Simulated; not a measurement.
Reaction (redistribution): `[NH2][W](=[O])([OH])=[S]` + `C[O][Al]([CH3])[F]` → `C[O][W]([NH2])(=[O])=[S]` + `[CH3][Al]([OH])[F]`

Isolated molecules relaxed with PBE0-D4/def2-TZVP; ΔE leaves out vibrations. CCSD(T)/CBS is the MP2 limit (def2-TZVPP, def2-QZVPP) plus CCSD(T) − MP2 in def2-TZVPP, frozen cores. DFT in def2-TZVPP. B3LYP here is the variant with VWN-RPA as its local correlation; programs differ in this. def2 core potentials past Kr. For W outer-core shells are correlated without core-valence functions, which leaves a few kJ/mol of doubt a bond. One conformer a species, not always the lowest.

`[NH2][W](=[O])([OH])=[S]`:

```xyz
8

N    -0.721   -1.020   -0.734
W    -0.033    0.352    0.435
O     0.337   -0.399    1.913
O     1.524    1.128   -0.293
S    -1.535    1.860    0.665
H    -1.424   -0.862   -1.440
H    -0.556   -2.003   -0.580
H     2.407    0.945    0.035
```

`C[O][Al]([CH3])[F]`:

Z-matrix (Å, degrees):
```
C
O 1 1.398
H 1 1.096 2 112.5
H 1 1.095 2 110.0 3 120.6
H 1 1.095 2 110.0 3 -120.7
Al 2 1.678 1 136.4 3 -0.1
F 6 1.654 2 117.9 1 0.1
C 6 1.930 2 121.5 1 -179.9
H 8 1.093 6 111.0 2 -121.9
H 8 1.094 6 110.9 2 119.6
H 8 1.091 6 111.5 2 -1.1
```

`C[O][W]([NH2])(=[O])=[S]`:

Cartesian coordinates in Å:
```
C -0.960 1.764 0.557
O 0.176 1.034 0.163
W 0.596 -0.508 -0.786
N 0.914 -1.991 0.412
O 2.035 -0.234 -1.652
S -1.046 -1.004 -2.070
H -1.801 1.558 -0.111
H -1.236 1.492 1.579
H -0.721 2.830 0.524
H 1.840 -2.303 0.666
H 0.203 -2.639 0.717
```

`[CH3][Al]([OH])[F]`:

Z-matrix (Å, degrees):
```
C
Al 1 1.930
H 1 1.094 2 110.7
H 1 1.093 2 110.7 3 -118.2
H 1 1.091 2 111.9 3 120.8
O 2 1.689 1 120.6 3 61.4
F 2 1.654 1 121.2 3 -118.5
H 6 0.956 2 123.8 1 -179.9
```

```csv
level,ΔE (kcal/mol)
LDA (SPW92),-4.1
r2SCANh-D4,-3.9
B2PLYP,-4.4
B3LYP,-3.5
MP2/def2-SVP,-5.3
CCSD(T)/def2-TZVPP,-4.9
HF/def2-QZVPP,-3.2
HF/CBS(def2),-3.2
```

**Question.** What does CCSD(T)/CBS give? (Best estimate.)

**Answer.** The calculation gave: -4.7 kcal/mol. The listed levels differ from it by 0.6, 0.8, 0.3, 1.2, -0.6, -0.2, 1.5, 1.5 kcal/mol.

Largest T1 diagnostic among the species: 0.022, so the coupled-cluster value is less sure than usual.

Leaving LDA and LC-ωPBE aside and taking each functional with its dispersion term where it has one, the values, not all of them listed here, spread over 0.7 kcal/mol, from PBE-QIDH to ωB97M-V. In def2-TZVPP, CCSD(T) changes the Hartree–Fock value by −1.7 kcal/mol (the triples alone add −0.5 kcal/mol) and MP2 changes it by −2.5 kcal/mol.

CCSD(T)/CBS has its own doubt, a few kJ/mol and more with outer-core shells, so smaller differences from it don't rank the levels.

Wall-clock times of runs on species here (8 to 11 atoms): PBE0-D4/def2-TZVPP single point (4 runs), 1.8 to 3.2 s each on 2 to 4 threads, plus one NVIDIA H100 GPU for one of the runs; CCSD(T)/def2-SVP single point (4 runs), 1.8 to 9.5 s each on 2 to 4 threads, plus one NVIDIA H100 GPU for one of the runs; MP2/def2-QZVPP single point (4 runs), 4.3 to 16 s each on 2 to 4 threads, plus one NVIDIA H100 GPU for one of the runs; PBE0-D4/def2-TZVP vibrational analysis (4 runs), 60 s to 1.7 min each on 2 to 4 threads, plus one NVIDIA H100 GPU for one of the runs. They ran on AMD EPYC 7R13 or Arm Neoverse V2 (where recorded). Some hosts and some GPUs were shared, so the times are rough. The program was a development build.
